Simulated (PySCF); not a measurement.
PySCF input (CCSD(T)/cc-pVDZ):

```python
from pyscf import gto, scf, mp, cc as ccmod

mol = gto.M(
    atom='''
    Si   -0.00674366   -0.19492723    0.00764285
    Cl    2.30743074    0.06672930    0.07200120
    Cl   -2.29751271    0.21995399   -0.08324168
    H    -0.07602845   -1.02381537    1.24471350
    H     0.00183316   -1.12081928   -1.16062514
    ''',
    basis='cc-pvdz',
    charge=-1,
    spin=1,
    verbose=4,
)

mf = scf.UHF(mol)
mf.conv_tol = 1e-10
mf.max_cycle = 100
mf.kernel()
mo, _, stable, _ = mf.stability(return_status=True)
if not stable:
    mf.kernel(mf.make_rdm1(mo, mf.mo_occ))
mp2 = mp.MP2(mf, frozen=15).run()
cc = ccmod.CCSD(mf, frozen=15)
cc.max_cycle = 100
cc.kernel()
et = cc.ccsd_t()
print(f'E(CCSD(T)) = {cc.e_tot + et:.9f}')
```

End of the output:

```
Extra cycle  E= -1209.19544945217  delta_E= -3.87e-12  |g|= 5.85e-07  |ddm|= 1.74e-06
converged SCF energy = -1209.19544945217  <S^2> = 0.75608575  2S+1 = 2.0060765
uhf_internal: lowest eigs of H = [0.35380141 0.40778902 0.42130276]
<class 'pyscf.scf.uhf.UHF'> wavefunction is stable in the internal stability analysis

******** <class 'pyscf.mp.ump2.UMP2'> ********
nocc = (np.int64(11), np.int64(10)), nmo = (49, 49)
frozen orbitals 15
E(UMP2) = -1209.56125631396  E_corr = -0.365806861782991
E(SCS-UMP2) = -1209.55461935773  E_corr = -0.359169905554075
E_corr(same-spin) = -0.092074994521747
E_corr(oppo-spin) = -0.273731867261244

******** <class 'pyscf.cc.uccsd.UCCSD'> ********
CC2 = 0
CCSD nocc = (np.int64(11), np.int64(10)), nmo = (49, 49)
frozen orbitals 15
max_cycle = 100
direct = 0
conv_tol = 1e-07
conv_tol_normt = 1e-06
diis_space = 6
diis_start_cycle = 0
diis_start_energy_diff = 1e+09
Init t2, MP2 energy = -0.365806859408213
Init E_corr(UCCSD) = -0.365806859408609
cycle = 1  E_corr(UCCSD) = -0.39634661415477  dE = -0.0305397547  norm(t1,t2) = 0.068209
cycle = 2  E_corr(UCCSD) = -0.403763097623977  dE = -0.00741648347  norm(t1,t2) = 0.022653
cycle = 3  E_corr(UCCSD) = -0.406610361364646  dE = -0.00284726374  norm(t1,t2) = 0.0118379
cycle = 4  E_corr(UCCSD) = -0.407183793285025  dE = -0.00057343192  norm(t1,t2) = 0.00390948
cycle = 5  E_corr(UCCSD) = -0.407005897541006  dE = 0.000177895744  norm(t1,t2) = 0.00206188
cycle = 6  E_corr(UCCSD) = -0.407021723179739  dE = -1.58256387e-05  norm(t1,t2) = 0.000548631
cycle = 7  E_corr(UCCSD) = -0.407034004755304  dE = -1.22815756e-05  norm(t1,t2) = 0.000208937
cycle = 8  E_corr(UCCSD) = -0.407034152767793  dE = -1.48012489e-07  norm(t1,t2) = 5.84125e-05
cycle = 9  E_corr(UCCSD) = -0.407033292454923  dE = 8.60312869e-07  norm(t1,t2) = 2.2356e-05
cycle = 10  E_corr(UCCSD) = -0.407032924558507  dE = 3.67896417e-07  norm(t1,t2) = 6.24116e-06
cycle = 11  E_corr(UCCSD) = -0.407032764089361  dE = 1.60469145e-07  norm(t1,t2) = 2.53996e-06
cycle = 12  E_corr(UCCSD) = -0.407032713660073  dE = 5.04292882e-08  norm(t1,t2) = 1.11003e-06
cycle = 13  E_corr(UCCSD) = -0.40703271166708  dE = 1.99299338e-09  norm(t1,t2) = 5.45105e-07
UCCSD converged
E(UCCSD) = -1209.60248216384  E_corr = -0.4070327116670798
UCCSD(T) correction = -0.00796950127852276
E(CCSD(T)) = -1209.610451665
```
